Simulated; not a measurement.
The numbers below are computed, except where a source is named.
Species: Lv. Configuration: [Rn] 5f14 6d10 7s2 7p3 6f1 (a chosen configuration; the ground configuration is not known).

Level of theory: Dirac Kohn-Sham, PBE, spin-unpolarised, spherical densities, finite nucleus; open shells fill j = l - 1/2 first; Fermi nuclear charge, rms radius 6.12 fm (estimated from 0.836 A^(1/3) + 0.57 fm) (a radial shooting solver on a logarithmic mesh with Libxc functionals).

Energy parts (hartree):
part                        energy
total                  -52239.1992
kinetic                 77911.8224
electron-nucleus      -147719.2775
Hartree                 18325.0766
exchange-correlation     -756.8207

Orbitals (lengths in bohr, moments of r in powers of bohr; <r^-3> diverges for s and p1/2; r(90%) holds 90 % of the orbital's charge):
| orbital | occ. | eigenvalue (hartree) | r(90%) | <r^4> | <r^-3> |
|---|---|---|---|---|---|
| 1s1/2 | 2 | -7753.552 | 0.0176 | 4.950e-08 | - |
| 2s1/2 | 2 | -1604.258 | 0.0610 | 5.759e-06 | - |
| 2p1/2 | 2 | -1570.185 | 0.0509 | 2.895e-06 | - |
| 2p3/2 | 4 | -1080.742 | 0.0699 | 9.979e-06 | 85120 |
| 3s1/2 | 2 | -433.8280 | 0.149 | 0.0002101 | - |
| 3p1/2 | 2 | -415.7186 | 0.141 | 0.0001661 | - |
| 3p3/2 | 4 | -296.6301 | 0.176 | 0.0004037 | 23560 |
| 3d3/2 | 4 | -266.8845 | 0.155 | 0.0002407 | 4280 |
| 3d5/2 | 6 | -247.5370 | 0.164 | 0.0002987 | 2751 |
| 4s1/2 | 2 | -126.5065 | 0.309 | 0.003929 | - |
| 4p1/2 | 2 | -117.2983 | 0.305 | 0.003721 | - |
| 4p3/2 | 4 | -82.96231 | 0.368 | 0.007926 | 7029 |
| 4d3/2 | 4 | -68.37002 | 0.363 | 0.007400 | 1258 |
| 4d5/2 | 6 | -63.06004 | 0.379 | 0.008811 | 777.0 |
| 4f5/2 | 6 | -43.96729 | 0.360 | 0.006996 | 213.9 |
| 4f7/2 | 8 | -42.38671 | 0.367 | 0.007584 | 192.1 |
| 5s1/2 | 2 | -34.31628 | 0.595 | 0.05542 | - |
| 5p1/2 | 2 | -30.07021 | 0.606 | 0.05925 | - |
| 5p3/2 | 4 | -19.98502 | 0.728 | 0.1238 | 2060 |
| 5d3/2 | 4 | -13.73103 | 0.776 | 0.1580 | 337.5 |
| 5d5/2 | 6 | -12.34255 | 0.811 | 0.1890 | 204.0 |
| 6s1/2 | 2 | -7.08426 | 1.18 | 0.8755 | - |
| 6p1/2 | 2 | -5.46150 | 1.26 | 1.109 | - |
| 5f5/2 | 6 | -4.87662 | 0.947 | 0.3489 | 43.77 |
| 5f7/2 | 8 | -4.56327 | 0.969 | 0.3835 | 38.68 |
| 6p3/2 | 4 | -3.15902 | 1.57 | 2.699 | 441.8 |
| 6d3/2 | 4 | -1.23589 | 1.99 | 6.970 | 51.43 |
| 6d5/2 | 6 | -1.03184 | 2.14 | 9.252 | 29.27 |
| 7s1/2 | 2 | -0.94038 | 2.81 | 27.33 | - |
| 7p1/2 | 2 | -0.55039 | 3.36 | 55.45 | - |
| 7p3/2 | 1 | -0.29580 | 4.62 | 195.0 | 42.28 |
| 6f5/2 | 1 | -0.01580 | 23.6 | 136900 | 0.0008336 |
| 6f7/2 | 0 | -0.01580 | 23.6 | 136900 | 0.0007796 |

The highest occupied level is 6f5/2 at -0.430 eV. The electron density at the nucleus is 5.052e+07 e/bohr^3. Summed over all electrons, <r^2> = 394.1 bohr^2, which gives a Langevin (diamagnetic) susceptibility term of -312 x 10^-6 cm^3/mol. The density falls to 0.001 e/bohr^3 at r = 4.35 bohr.

The calculation behind this took 0.32 s of wall time on one thread (processor not recorded).
